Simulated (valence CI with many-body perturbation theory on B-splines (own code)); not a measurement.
## E1 line list for Fm94+

Calculated by relativistic CI+MBPT: four valence electrons over a frozen Dirac-Fock core [He], a basis of 11 s, 11 p, 10 d, 8 f, 5 g, 2 h functions for each j, with the one-electron correlation potential Σ1, the two-electron term Σ2, the three-electron term Σ3, Breit, model QED; selected CI, second order for the rest, scaled by the run's own slope (own B-spline code, finite nucleus).

The last digits are not significant, and no measured levels were compared; by estimate large intervals hold to a few tenths of a per cent, small ones and those within an open d or f shell to about a per cent. Among the levels kept, up to 1000 cm⁻¹ of a level comes from second order outside the variational space, and about a tenth of that is noise between levels of different J, which matters for small intervals.

Lines 51 to 100 of 583 in falling wavelength, among levels below 32537 eV, chosen from the strongest by gf and those to the six lowest levels. Wavelengths and rates use the calculated energies. Electric multipoles are in the length gauge with retardation, E1 and E2 with the static RPA response of the core. Weak lines are less certain than strong ones. Lines between different terms over intervals too small for the method are left out, as are lines whose strength nearly cancels. The highest levels of a list are the least certain.

Levels are named by their leading jj configuration (3d3/2^4 stands for four electrons in 3d with j = 3/2), which in mixed levels can hold well under half, so a name can repeat and another be missing. Letters in brackets count levels of one name in rising energy.

```tsv
λ vac (nm)	Upper	Lower	A (s⁻¹)	S (a.u.)
2.329	(2s^2 2p3/2 3d5/2) J=2	(2s^2 2p3/2 3p3/2) J=1	1.69e+11	5.28e-03
2.321	(2s 2p1/2 2p3/2 3d5/2) J=2 [a]	(2s 2p1/2 2p3/2 3p3/2) J=1 [a]	4.14e+11	1.28e-02
2.308	(2s 2p1/2 2p3/2 3d5/2) J=2 [b]	(2s 2p1/2 2p3/2 3p3/2) J=2 [b]	2.51e+11	7.62e-03
2.247	(2s 2p1/2 2p3/2 3p3/2) J=2 [d]	(2s^2 2p3/2 3p3/2) J=1	2.87e+11	8.02e-03
2.234	(2s 2p1/2 2p3/2 3d5/2) J=3 [a]	(2s 2p1/2 2p3/2 3p3/2) J=3 [a]	1.26e+11	4.86e-03
2.231	(2s 2p1/2 2p3/2 3d5/2) J=4 [b]	(2s 2p1/2 2p3/2 3p3/2) J=4	1.79e+11	8.84e-03
2.226	(2p1/2^2 2p3/2 3d5/2) J=3	(2p1/2^2 2p3/2 3p3/2) J=3	1.54e+11	5.86e-03
2.198	(2s 2p1/2 2p3/2 3d5/2) J=1 [a]	(2s 2p1/2 2p3/2 3p3/2) J=1 [a]	3.23e+11	5.08e-03
2.192	(2s^2 2p3/2 3d5/2) J=3	(2s^2 2p3/2 3p3/2) J=3	1.66e+11	6.04e-03
2.187	(2p1/2^2 2p3/2 3d5/2) J=1	(2p1/2^2 2p3/2 3p3/2) J=1	4.36e+11	6.76e-03
2.145	(2p1/2^2 2p3/2 3p3/2) J=1	(2s 2p1/2 2p3/2 3p3/2) J=1 [b]	2.72e+11	3.98e-03
2.107	(2s 2p1/2 2p3/2^2) J=1 [a]	(2s^2 2p3/2^2) J=2	6.02e+10	8.35e-04
2.106	(2s^2 2p3/2 3d5/2) J=1	(2s^2 2p3/2 3p3/2) J=1	4.20e+11	5.81e-03
2.101	(2s 2p1/2 2p3/2^2) J=2 [b]	(2s^2 2p3/2^2) J=2	4.39e+10	1.01e-03
2.018	(2p1/2^2 2p3/2 3d3/2) J=3	(2s 2p1/2 2p3/2 3d3/2) J=4	1.37e+11	3.89e-03
2.015	(2p1/2^2 2p3/2 3p3/2) J=3	(2s 2p1/2 2p3/2 3p3/2) J=4	1.41e+11	3.98e-03
2.010	(2p1/2^2 2p3/2 3d5/2) J=4	(2s 2p1/2 2p3/2 3d5/2) J=5	1.41e+11	5.07e-03
1.966	(2s 2p1/2^2 2p3/2) J=1	(2s^2 2p1/2 2p3/2) J=2	1.16e+11	1.31e-03
1.922	(2s 2p1/2^2 2p3/2) J=1	(2s^2 2p1/2 2p3/2) J=1	2.47e+10	2.60e-04
1.592	(2s^2 2p1/2 4d3/2) J=1	(2s^2 2p1/2 4p1/2) J=0	4.72e+12	2.82e-02
1.569	(2s 2p1/2^2 4d3/2) J=1	(2s 2p1/2^2 4p1/2) J=1	2.49e+12	1.42e-02
1.566	(2s 2p1/2^2 4d3/2) J=2	(2s 2p1/2^2 4p1/2) J=1	7.37e+12	6.98e-02
1.566	(2s 2p1/2^2 4d3/2) J=1	(2s 2p1/2^2 4p1/2) J=0	4.94e+12	2.81e-02
1.562	(2s^2 2p1/2 4d3/2) J=2	(2s^2 2p1/2 4p1/2) J=1	7.46e+12	7.02e-02
1.550	(2s 2p1/2^2 4p3/2) J=1	(2s 2p1/2^2 4s) J=0	5.89e+12	3.24e-02
1.540	(2s^2 2p1/2 4d3/2) J=1	(2s^2 2p1/2 4p1/2) J=1	2.67e+12	1.44e-02
1.527	(2s^2 2p1/2 4p3/2) J=1	(2s^2 2p1/2 4s) J=1	3.11e+12	1.64e-02
1.524	(2s^2 2p1/2 4p3/2) J=2	(2s^2 2p1/2 4s) J=1	9.19e+12	8.03e-02
1.522	(2s^2 2p1/2 4p3/2) J=1	(2s^2 2p1/2 4s) J=0	6.20e+12	3.24e-02
1.521	(2s 2p1/2^2 4p3/2) J=2	(2s 2p1/2^2 4s) J=1	9.15e+12	7.95e-02
1.514	(2s 2p1/2^2 4p3/2) J=1	(2s 2p1/2^2 4s) J=1	3.15e+12	1.62e-02
0.6713	(2s 2p1/2 2p3/2 3p3/2) J=3 [b]	(2s 2p1/2 2p3/2 3s) J=2 [c]	2.44e+12	2.55e-03
0.6692	(2s 2p1/2 2p3/2 3p3/2) J=1 [b]	(2s 2p1/2 2p3/2 3s) J=2 [c]	3.17e+12	1.41e-03
0.6656	(2s 2p1/2 2p3/2 3d3/2) J=3 [b]	(2s 2p1/2 2p3/2 3p1/2) J=2 [b]	1.15e+13	1.17e-02
0.6640	(2s 2p1/2 2p3/2 3d3/2) J=1 [d]	(2s 2p1/2 2p3/2 3p1/2) J=1 [c]	1.19e+13	5.15e-03
0.6639	(2s^2 2p1/2 3d3/2) J=1	(2s^2 2p1/2 3p1/2) J=0	1.48e+13	6.40e-03
0.6635	(2s 2p1/2 2p3/2 3d3/2) J=2 [d]	(2s 2p1/2 2p3/2 3p1/2) J=1 [c]	1.52e+13	1.09e-02
0.6617	(2s 2p1/2 2p3/2 3d3/2) J=2 [b]	(2s 2p1/2 2p3/2 3p1/2) J=2 [b]	1.49e+13	1.06e-02
0.6595	(2s 2p1/2 2p3/2 3d3/2) J=0 [b]	(2s 2p1/2 2p3/2 3p1/2) J=1 [c]	1.48e+13	2.09e-03
0.6570	(2s 2p1/2 2p3/2 3d5/2) J=1 [b]	(2p1/2^2 2p3/2 3s) J=1	3.75e+12	1.58e-03
0.6562	(2s 2p1/2 2p3/2 3d3/2) J=1 [b]	(2s 2p1/2 2p3/2 3p1/2) J=2 [b]	1.87e+13	7.83e-03
0.6524	(2s 2p1/2 2p3/2 3d3/2) J=3 [a]	(2s 2p1/2 2p3/2 3p1/2) J=3	2.04e+12	1.96e-03
0.6495	(2s^2 2p3/2 3d3/2) J=2	(2s^2 2p3/2 3p1/2) J=1	1.19e+13	8.02e-03
0.6493	(2s^2 2p3/2 3d3/2) J=2	(2s^2 2p3/2 3p1/2) J=2	1.17e+13	7.90e-03
0.6492	(2s 2p1/2 2p3/2 3p3/2) J=2 [a]	(2s 2p1/2 2p3/2 3s) J=2 [b]	4.69e+12	3.17e-03
0.6484	(2p1/2^2 2p3/2 3d3/2) J=2	(2p1/2^2 2p3/2 3p1/2) J=1	1.22e+13	8.21e-03
0.6483	(2s 2p1/2^2 3d3/2) J=1	(2s 2p1/2^2 3p1/2) J=0	1.63e+13	6.58e-03
0.6480	(2p1/2^2 2p3/2 3d3/2) J=2	(2p1/2^2 2p3/2 3p1/2) J=2	1.21e+13	8.10e-03
0.6468	(2s 2p1/2^2 3d3/2) J=1	(2s 2p1/2^2 3p1/2) J=1	8.36e+12	3.35e-03
0.6462	(2s 2p1/2 2p3/2 3d3/2) J=2 [a]	(2s 2p1/2 2p3/2 3p1/2) J=2 [a]	1.15e+13	7.63e-03
```

Run time: the calculation behind this needed 94 s (wall time) on one thread of AMD EPYC 7R43 (Zen 3). The host was shared with other jobs, which can slow a run.
